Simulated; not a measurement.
The numbers below are computed, except where a source is named.
Rn IX, configuration [Xe] 4f14 5d10. Code: a radial shooting solver on a logarithmic mesh with Libxc functionals. Model: scalar-relativistic Kohn-Sham, LB94 model potential, spin-polarised, spherical densities, finite nucleus; Fermi nuclear charge, rms radius 5.6915 fm.

Unscreened Slater integrals over Kohn-Sham orbitals (eV). They are taken over the spin-up orbitals.

\begin{tabular}{lr}
integral & value \\ \hline
F0(5d,5d) & 23.481 \\
F2(5d,5d) & 12.499 \\
F4(5d,5d) & 8.4766 \\
F0(5d,5p) & 25.491 \\
F2(5d,5p) & 13.232 \\
G1(5d,5p) & 16.381 \\
G3(5d,5p) & 10.288 \\
F0(5d,5s) & 26.573 \\
G2(5d,5s) & 11.284 \\
F0(5d,4f) & 29.826 \\
F2(5d,4f) & 7.7476 \\
F4(5d,4f) & 3.7123 \\
G1(5d,4f) & 2.2580 \\
G3(5d,4f) & 2.3093 \\
G5(5d,4f) & 1.9071 \\
F0(5p,5p) & 28.299 \\
F2(5p,5p) & 15.261 \\
F0(5p,5s) & 29.928 \\
G1(5p,5s) & 19.903 \\
F0(5p,4f) & 34.915 \\
F2(5p,4f) & 10.850 \\
G2(5p,4f) & 3.5657 \\
G4(5p,4f) & 3.1918 \\
F0(5s,5s) & 31.994 \\
F0(5s,4f) & 38.623 \\
G3(5s,4f) & 4.6962 \\
F0(4f,4f) & 61.124 \\
F2(4f,4f) & 31.115 \\
F4(4f,4f) & 19.991 \\
F6(4f,4f) & 14.524 \\
\end{tabular}

The run behind this took 0.44 s of wall time on one thread (processor not recorded).
